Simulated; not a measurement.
Kinetic energies: the exact non-interacting value of the Kohn-Sham orbitals and orbital-free approximations, in hartree. Species: Cd2+ [Kr] 4d10; Au38+ [Kr] 4d5; Se4+ [Ar] 3d10 4s2; C3+ [He] 2s1; I38+ [Ne] 3s2 3p3. Method: non-relativistic Kohn-Sham, exchange-only PBE, spin-polarised, spherical densities, point nucleus; computed with a radial shooting solver on a logarithmic mesh with Libxc functionals. Every spin shell is full or empty, so the densities are truly spherical. Functionals are evaluated on that one density, not self-consistently.

functional         Cd2+    Au38+     Se4+      C3+     I38+
exact           5463.64  17001.1  2395.83  34.6737  5694.32
Thomas-Fermi     5171.2    16156   2251.3   31.220   5315.8
von Weizsacker   2301.5   6426.0   1135.7   32.767   2897.4
TF + vW/9        5426.9    16870   2377.5   34.861   5637.8
TF + vW/5        5631.5    17441   2478.5   37.774   5895.3
LC94             5467.7    16991   2395.7   34.795   5679.0
revAPBEK         5480.8    17022   2403.0   35.067   5698.4
Perdew 92        5427.4    16871   2377.8   34.868   5638.4
Thakkar          5433.6    16865   2383.8   34.869   5654.9
Pearson          5413.0    16834   2368.4   33.301   5603.9
PG1              6301.5    19279   2819.5   51.493   6797.8
Ernzerhof        5442.6    16914   2386.1   35.826   5666.0

Time and hardware: 5 timed runs behind this needed 0.08 to 0.17 s of wall time each (median 0.14 s), on one thread (processor not recorded).
